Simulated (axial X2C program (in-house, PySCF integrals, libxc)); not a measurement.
Worked dissociation energy of AsAt: BLYP, two-component

Calculated with an in-house all-electron X2C program for linear molecules (integrals from PySCF). Two-component (2c) means X2C with spin–orbit coupling and atomic mean-field two-electron Coulomb and Gaunt terms. Basis: At dyall-cv3z [12s14p10d5f1g], As dyall-cv3z [9s9p6d4f1g] (cores contracted in-house); Gaussian nuclei, density fitting, unrestricted open shells. Masses: At 209.987 u, As 74.922 u.

Molecular state: Ω = 1 (⟨Sz⟩ = 0.99, ⟨Lz⟩ = 0.01 at BLYP).

* E(At) (2M_J = 3): -22886.270394 hartree
* E(As) (2M_J = 3): -2260.140388 hartree
* E(AsAt) at Re: -25146.473624 hartree
* ωe: 191.8 cm⁻¹
* ωexe: 0.529 cm⁻¹

Task: Work out De and D0.

Result: De = -22886.270394 + (-2260.140388) − (-25146.473624) = 0.06284 hartree = 1.710 eV. The zero-point energy is ωe/2 − ωexe/4 = 96 cm⁻¹ = 0.012 eV, so D0 = 1.698 eV.

The state is one determinant whose occupation by symmetry is held fixed; it was picked as the lowest of a PBE0 search that is not exhaustive. Dissociation energies refer to the lowest single-determinant-based atoms at the same level and basis. Density functionals use the spin component along the axis (collinear). Other states lie close and PBE0, whose exact exchange favours high spin, may order them wrongly; the determinant shown need not be the ground state. The nearest other 2c determinant of the search, Ω = 0, lies 0.46 eV up at the distance of the search. The functionals have no current-density term, which raises determinants with orbital currents, atoms included. With several unpaired electrons one determinant need not be a pure state. Open-shell Ω = 0 determinants with evenly filled partner blocks cannot be reached by this program, so the Ω shown need not be the lowest component. This is the Ω = 1 component of a π² triplet; the 0⁺ component is not one determinant and can lie lowest.

Each atomic determinant is the lowest at this level and need not be a pure J level. Totals compare only within one Hamiltonian and basis.

Run time: the calculation behind this (2 atoms in its input) took 6.4 s of wall time on one thread of Arm Neoverse V2. The host was shared, so the time is rough.
